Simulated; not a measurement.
Reactions of H$_{5}$OPSeSi, SMILES `OP[SiH2][SeH]`.

Computed with an electronic-structure code on PBE0-D4/def2-TZVP structures; ΔE is electronic, products minus reactants. CBS: MP2 limit from def2 TZ/QZ plus the TZ coupled-cluster correction, frozen cores. This one scheme is used for every species. Functionals use def2-TZVPP. B3LYP here is the variant with VWN-RPA as its local correlation; programs differ in this. For Ga, Se, Ti outer-core shells are correlated without core-valence functions, which leaves a few kJ/mol of doubt a bond. Scalar relativity is left out up to krypton. One conformer a species, not always the lowest.

```json
{"reaction": "`OP[SiH2][SeH]` + `CCC` → `CC[SiH2]PO` + `C[SeH]`", "CCSD(T)/CBS(def2) (eV)": "0.80"}
{"reaction": "`OP[SiH2][SeH]` + `C[O][GaH2]` → `C[O][GaH][SeH]` + `OP[SiH3]`", "CCSD(T)/CBS(def2) (eV)": "-0.47"}
{"reaction": "`OP[SiH2][SeH]` + `C1C[SiH2]1` → `[SeH]C1C[SiH2]1` + `OP[SiH3]`", "CCSD(T)/CBS(def2) (eV)": "?"}
{"reaction": "`OP[SiH2][SeH]` + `COCO` → `COC(O)[SeH]` + `OP[SiH3]`", "CCSD(T)/CBS(def2) (eV)": "?"}
{"reaction": "`OP[SiH2][SeH]` + `O=C(O)O` → `O=C(O)[SiH2][SeH]` + `OPO`", "CCSD(T)/CBS(def2) (eV)": "-0.16"}
{"reaction": "`OP[SiH2][SeH]` + `[SiH3]P` → `P[SiH2][SeH]` + `OP[SiH3]`", "CCSD(T)/CBS(def2) (eV)": "0.01"}
{"reaction": "`OP[SiH2][SeH]` + `[OH][Ti]([F])([F])[F]` → `[F][Ti]([F])([F])[SeH]` + `O[SiH2]PO`", "CCSD(T)/CBS(def2) (eV)": "0.08"}
{"reaction": "`OP[SiH2][SeH]` + `[AlH2][CH2]Cl` → `Cl[CH2][AlH][SeH]` + `OP[SiH3]`", "CCSD(T)/CBS(def2) (eV)": "?"}
{"reaction": "`OP[SiH2][SeH]` + `C[CH2][AlH][AlH2]` → `[AlH2][AlH][SeH]` + `CC[SiH2]PO`", "CCSD(T)/CBS(def2) (eV)": "-0.85"}
```

(1) Fill in the missing values. (An estimate is asked.)

Largest T1 diagnostic: 0.023, for `[OH][Ti]([F])([F])[F]`.

Answers

(1) Computed: `OP[SiH2][SeH]` + `C1C[SiH2]1` → `[SeH]C1C[SiH2]1` + `OP[SiH3]`: +1.09 eV; `OP[SiH2][SeH]` + `COCO` → `COC(O)[SeH]` + `OP[SiH3]`: +1.21 eV; `OP[SiH2][SeH]` + `[AlH2][CH2]Cl` → `Cl[CH2][AlH][SeH]` + `OP[SiH3]`: -0.75 eV.

Wall-clock times of runs on species here (6 to 14 atoms): PBE0-D4/def2-TZVPP single point (23 runs), 1.1 to 7 s each on 2 to 4 threads; PBE0-D4/def2-TZVP relaxation (23 runs), 9 s to 2.8 min each on 2 to 4 threads; CCSD(T)/def2-TZVPP single point (23 runs), 6.5 s to 11 min each on 2 to 4 threads, plus one NVIDIA H100 GPU for one of the runs; PBE0-D4/def2-TZVP vibrational analysis (18 runs), 31 s to 4.2 min each on 2 to 4 threads. They ran on various AMD EPYC, Arm Neoverse and Intel Xeon processors (where recorded). Some hosts and some GPUs were shared, and the program was a development build.
